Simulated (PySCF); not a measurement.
Si(Cl)(Me)2(NH2) (C2H8ClNSi), SMILES C[Si](C)(N)Cl. Atoms are numbered in the order given.

```xyz
13

C     -0.8646    -0.8578    -1.5677
Si    -0.3494     0.0199     0.0000
C     -0.8646    -0.8578     1.5677
N     -1.0212     1.6110     0.0000
Cl     1.7681     0.0360     0.0000
H     -1.9616    -0.9481    -1.6185
H     -0.5201    -0.3082    -2.4584
H     -0.4255    -1.8666    -1.6088
H     -0.5201    -0.3082     2.4584
H     -1.9616    -0.9481     1.6185
H     -0.4255    -1.8666     1.6088
H     -0.9141     2.1861     0.8317
H     -0.9141     2.1861    -0.8317
```

The structure is a stationary point at B3LYP-D3(BJ)/def2-SVP. One conformer was computed; it need not be the lowest.

Vertical ionisation energy (IE) and electron affinity (EA) in eV. Rows of orbital energies are one-electron estimates. Where ΔSCF, EOM or ADC give a negative EA the extra electron is unbound and the value depends on the basis.

```json
[
 {"level": "−ε(HOMO), −ε(LUMO), r2SCAN/def2-TZVP (PySCF)", "IE": "[?]", "EA": "[?]"},
 {"level": "−ε(HOMO), −ε(LUMO), PBE/def2-TZVP (PySCF)", "IE": "6.22", "EA": "0.08"}
]
```

**Question.** What belongs in the gaps? (Estimate from the structure and the level; the computed values follow.)

**Answer.** 
- −ε(HOMO), −ε(LUMO), r2SCAN/def2-TZVP (PySCF), IE: 6.55
- −ε(HOMO), −ε(LUMO), r2SCAN/def2-TZVP (PySCF), EA: -0.65
